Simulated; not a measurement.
C2H7NOSi (`CN1C[SiH]1O`). The species carries charge 0 and has multiplicity 1.

Z-matrix (Å, degrees):
```
C
N 1 1.429
H 1 1.092 2 109.8
H 1 1.100 2 112.3 3 -120.2
H 1 1.096 2 111.1 3 119.2
C 2 1.491 1 123.6 3 169.1
Si 2 1.676 1 147.9 3 61.8
H 6 1.096 2 115.4 1 -38.0
H 6 1.091 2 115.4 1 95.1
O 7 1.634 2 121.1 1 -121.7
H 7 1.475 2 123.0 1 17.0
H 10 0.960 7 116.4 2 -29.4
```

Q: What are the harmonic wavenumbers in cm⁻¹ at PBE0-D4/def2-TZVP (finite differences of forces, unscaled)? (Best estimate.)

A: Computed: 111, 171, 202, 274, 307, 379, 597, 668, 698, 759, 827, 872, 926, 970, 1074, 1093, 1148, 1192, 1353, 1443, 1476, 1478, 1506, 2270, 2989, 3031, 3048, 3106, 3110, 3908.

Q: Is this a minimum?

A: Yes, all 30 modes are real.

Q: Give the ideal-gas thermochemistry at 298.15 K and 1 bar (rigid rotor, harmonic oscillator; point group C1, symmetry number 1).

A: Zero-point energy 245.2 kJ/mol; H(298) − E = 265.3 kJ/mol; entropy 333.0 J/(mol·K), of which translation 164.9, rotation 109.5, vibration 58.6; G(298) − E = 166.1 kJ/mol.

Q: And at 400, 500, 600, 800 and 1000 K?

A: 
| T (K) | H − E (kJ/mol) | S (J/mol/K) | G − E (kJ/mol) |
| --- | --- | --- | --- |
| 400 | 277.5 | 367.9 | 130.3 |
| 500 | 291.7 | 399.6 | 91.9 |
| 600 | 307.8 | 428.9 | 50.5 |
| 800 | 344.4 | 481.2 | -40.6 |
| 1000 | 385.2 | 526.8 | -141.5 |

Wall times of runs on this molecule (12 atoms): PBE0-D4/def2-TZVP relaxation, 19 s; PBE0-D4/def2-TZVP vibrational analysis, 85 s. They ran on 4 threads of Intel Xeon 6985P-C. The hosts were shared with other jobs. The program was a development build.
